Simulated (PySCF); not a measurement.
This PySCF input asks for the NMR shieldings of SMILES C1OCOC[C@H]([GeH3])O1, C4H10GeO3; the geometry comes from GFN2-xTB.

```python
import basis_set_exchange as bse
import numpy as np
from pyscf import gto, dft
from pyscf.prop import nmr

atoms = """
Ge   -2.562336    0.322974   -0.289204
C    -0.634179    0.401552    0.156924
C    -0.225391   -0.624548    1.208548
O     1.124338   -0.523255    1.616093
C     2.043906   -0.584303    0.573712
O     2.070915    0.587087   -0.199048
C     1.228736    0.608683   -1.315337
O    -0.044329    0.082928   -1.103090
H    -2.882660   -1.032059   -0.818792
H    -3.447950    0.596038    0.887081
H    -2.844236    1.321629   -1.359675
H    -0.315546    1.398058    0.481117
H    -0.417713   -1.629122    0.800957
H    -0.814523   -0.482699    2.117656
H     1.857082   -1.463079   -0.069843
H     3.024900   -0.660058    1.050363
H     1.183270    1.670305   -1.603593
H     1.646956    0.016187   -2.145524
"""
names = dict.fromkeys(["Ge", "C", "O", "H"], "pcSseg-1")
basis = {el: gto.basis.parse(bse.get_basis(n, elements=[el], fmt="nwchem")) for el, n in names.items()}
mol = gto.M(atom=atoms, basis=basis, charge=0, verbose=0)
mf = dft.RKS(mol, xc="PBE0")
mf.grids.level = 2
mf.grids.alignment = dft.numint.BLKSIZE   # the property module wants whole blocks of grid points
mf.conv_tol = 1e-9
mf.kernel()

calc = nmr.RKS(mf)   # GIAO
C = mf.mo_coeff
Co = C[:, mf.mo_occ > 0]
resp = mf.gen_response(singlet=True, hermi=2)
def vind(x):   # induced exchange potential for any number of trial vectors
    d = np.einsum("pi,xij,qj->xpq", C, 2 * x.reshape(-1, C.shape[1], Co.shape[1]), Co, optimize=True)
    return np.einsum("xpq,pi,qj->xij", resp(d - d.transpose(0, 2, 1)), C, Co, optimize=True).ravel()
mo1, _ = nmr.rhf.solve_mo1(calc, with_cphf=vind)
sigma = calc.kernel(mo1)
for i, s in enumerate(sigma):   # ppm
    print("%2d %-2s %9.2f" % (i, mol.atom_pure_symbol(i), np.trace(s) / 3))
```

**Question.** What are the results?

**Answer.** 
```
 0 Ge   1569.67
 1 C     113.28
 2 C     109.72
 3 O     229.40
 4 C      90.84
 5 O     217.12
 6 C      88.55
 7 O     248.77
 8 H      28.31
 9 H      28.18
10 H      28.26
11 H      27.47
12 H      28.00
13 H      27.67
14 H      26.95
15 H      26.34
16 H      26.62
17 H      26.54
```

These numbers come from an equivalent density-fitted implementation of the same equations, which agrees with the script to about 0.01 ppm for H and up to a few tenths of a ppm for heavy atoms, so last digits may differ.

Relativistic effects, spin–orbit coupling among them, are left out; they matter for Ge and for the light atoms bonded to it.

Size and cost of the density-fitted run: 210 basis functions, 93 s wall time on 1 thread of an Arm Neoverse N1, shared host; peak memory 1 GiB.
